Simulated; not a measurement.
Results of a calculation; reference values are marked as such.
Polarisability of neutral mendelevium, [Rn] 5f13 7s2, at imaginary frequency. Code: a radial shooting solver on a logarithmic mesh with Libxc functionals. Model: scalar-relativistic Kohn-Sham, LDA (Slater exchange, VWN5 correlation), spin-polarised, spherical densities, finite nucleus; open shells are filled with parallel spins first (spin-orbit coupling, left out, can overturn this in heavy ions); Fermi nuclear charge, rms radius 5.89 fm (estimated from 0.836 A^(1/3) + 0.57 fm). Response by self-consistent Sternheimer equations with the Hartree and adiabatic LDA kernel, the relativistic mass of each level held fixed and spin-orbit coupling left out.

w (hartree)  alpha1(iw) (bohr^3)
0.00266                    105.1
0.0143                     104.2
0.0360                     99.52
0.0697                     87.05
0.118                      66.94
0.186                      45.67
0.280                      29.14
0.413                      18.36
0.605                      11.79
0.892                      7.690
1.35                       4.914
2.12                       2.904
3.59                       1.476
6.94                      0.5661
17.5                      0.1254

Static values: alpha1 = 105.2 bohr^3 (15.58 angstrom^3; uncoupled 184.1). C6 = 1417, triple-dipole C9 = 104400 atomic units. One-pole (London) frequency 4 C6 / (3 alpha1^2) = 0.171 hartree, against 0.157 for minus the highest occupied eigenvalue. Recommended static value: 109 bohr^3 (Schwerdtfeger and Nagle, 2023 table).

Timing: the run behind this took 2.7 s of wall time on one thread (processor not recorded).
